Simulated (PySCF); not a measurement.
Input for PySCF:
```python
from pyscf import gto, scf, ci

mol = gto.M(
    atom='''
O    -0.996704   -0.486791   -0.020502
C     0.162609    0.529378   -0.007031
O     1.224370    0.115755    0.112384
H    -0.703626   -1.428893   -0.052034
H    -0.301851    1.512574   -0.077054
H    -1.791505   -0.291660   -0.563782
''',
    basis='6-31g',
    charge=1,
    spin=0,
    verbose=4,
)

mf = scf.RHF(mol)
mf.kernel()

myci = ci.CISD(mf)
myci.kernel()
print('E(CISD) = %.10f' % myci.e_tot)
mf.analyze()
```

What does this run give for the total energy, nuclear repulsion energy, SCF-reference HOMO-LUMO gap, number of basis functions?


| Item | Value |
|---|---|
| total energy | -378.491337 Ry |
| nuclear repulsion energy | 75.6051 Eh |
| SCF-reference HOMO-LUMO gap | 17.84 eV |
| number of basis functions | 33 |
